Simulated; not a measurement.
Input (PBE0/def2-TZVPD):

Input:
```yaml
crystal:
  periodic: [false, false, false]
  atoms:
    - {symbol: C, position_ang: [3.80702351, -0.02839227, 0.10891622]}
    - {symbol: C, position_ang: [2.45837316, -0.73759449, 0.02791566]}
    - {symbol: C, position_ang: [1.27374225, 0.22492624, 0.05341613]}
    - {symbol: C, position_ang: [-0.08044345, -0.47451828, -0.02741992]}
    - {symbol: C, position_ang: [-1.26262475, 0.49111252, 0.00368791]}
    - {symbol: C, position_ang: [-2.60624614, -0.21670731, -0.08722804]}
    - {symbol: O, position_ang: [-3.71536734, 0.67246339, 0.00002158]}
    - {symbol: H, position_ang: [3.93929423, 0.66077335, -0.72873470]}
    - {symbol: H, position_ang: [3.88994093, 0.55346456, 1.03010034]}
    - {symbol: H, position_ang: [4.63513890, -0.73914894, 0.08875385]}
    - {symbol: H, position_ang: [2.41417030, -1.33797575, -0.88669226]}
    - {symbol: H, position_ang: [2.36515229, -1.44398977, 0.85924832]}
    - {symbol: H, position_ang: [1.36588700, 0.93279379, -0.77808386]}
    - {symbol: H, position_ang: [1.31626238, 0.82595316, 0.96854422]}
    - {symbol: H, position_ang: [-0.17033490, -1.18262870, 0.80369389]}
    - {symbol: H, position_ang: [-0.12209875, -1.07453983, -0.94326844]}
    - {symbol: H, position_ang: [-1.24037549, 1.08333189, 0.92307309]}
    - {symbol: H, position_ang: [-1.17434974, 1.20044773, -0.82847964]}
    - {symbol: H, position_ang: [-2.72407719, -0.90881372, 0.74868731]}
    - {symbol: H, position_ang: [-2.65646370, -0.80925102, -1.01054233]}
    - {symbol: H, position_ang: [-3.65415528, 1.30691783, -0.72220008]}
basis:
  gaussian:
    orbitals: def2-TZVPD
hamiltonian:
  xc: {name: PBE0}
magnetization: {spin_polarized: true, initial_magnetization: 2}
```

Output:

```
Functional definition: PBE0
integrals: 0.47 GiB planned
1942 factors; their error is unknown
0.54 GiB of the device are held for the grids
2.91 GiB of device memory are held for the factors and their scratch space
mean field: 4.14 GiB planned
mean field evaluation 1: about -8465.4730 eV, gradient 5.9e1 eV
mean field evaluation 2: about -8439.2613 eV, gradient 8.9e1 eV
mean field evaluation 4: about -8483.5999 eV, gradient 1.1e1 eV
mean field evaluation 8: about -8484.5174 eV, gradient 7.6e-1 eV
mean field evaluation 16: about -8484.4840 eV, gradient 8.1e-3 eV
mean field evaluation 32: about -8483.5740 eV, gradient 6.1e0 eV
mean field -8484.48396366 eV, -311.7990346747 hartree, gradient 8.1e-5 eV, S^2 2.004679; 4 other end points of the search recorded, 0 dependent functions left out
reference -8484.48401744 eV, -311.7990366509 hartree; 30, 28 occupied and 358, 360 virtual orbitals, 1942 factors
Total energy: -8484.48401744 eV, -311.7990366509 hartree
```

This state (charge 0, triplet) is run at the relaxed geometry of the species with charge 0 and multiplicity 1, and is a spin state other than that species' own.
